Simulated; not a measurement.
```yaml
crystal:
  periodic: [false, false, false]
  atoms:
    - {symbol: Al, position_ang: [-1.936998, 1.124450, -0.430377]}
    - {symbol: Cl, position_ang: [-1.010177, 1.508189, -2.321196]}
    - {symbol: Cl, position_ang: [-3.918903, 1.770485, -0.042845]}
    - {symbol: P, position_ang: [-0.312559, 2.052766, 1.090286]}
    - {symbol: Al, position_ang: [1.661037, 0.701889, 1.397984]}
    - {symbol: Cl, position_ang: [3.372347, 1.835633, 1.927175]}
    - {symbol: Cl, position_ang: [0.929330, -0.840943, 2.685111]}
    - {symbol: P, position_ang: [1.888099, -0.378841, -0.745888]}
    - {symbol: Al, position_ang: [0.326161, -2.179081, -1.160847]}
    - {symbol: Cl, position_ang: [1.066729, -3.853829, -0.087848]}
    - {symbol: Cl, position_ang: [-0.139160, -2.358307, -3.223122]}
    - {symbol: P, position_ang: [-1.645295, -1.247853, -0.109306]}
    - {symbol: H, position_ang: [-0.013880, 3.374347, 0.640172]}
    - {symbol: H, position_ang: [-0.851676, 2.329102, 2.382578]}
    - {symbol: H, position_ang: [3.214460, -0.906763, -0.801857]}
    - {symbol: H, position_ang: [1.926428, 0.566784, -1.812750]}
    - {symbol: H, position_ang: [-1.755459, -1.609456, 1.265887]}
    - {symbol: H, position_ang: [-2.800474, -1.888571, -0.653128]}
basis:
  gaussian: {orbitals: def2-mTZVP, nuclear_model: gaussian}
magnetization: {spin_polarized: true, initial_magnetization: 6}
hamiltonian: {xc: {name: HF}}
correlation: {method: rpa}
accuracy: high
```

```sh
$ dft run in.yaml --threads 4 --pin off --events-out ev --progress --plain --max-ram 6963MiB
```

(1) Does this run fit into the memory that it is given?

Results:

(1) No. It has 282 basis functions, and the program plans for 8 GiB where 7 GiB are given.

The run behind this (18 atoms in its input) lasted 15 s of wall time on 4 threads of Arm Neoverse V1. The host was shared, so the time is rough. The program was a development build.
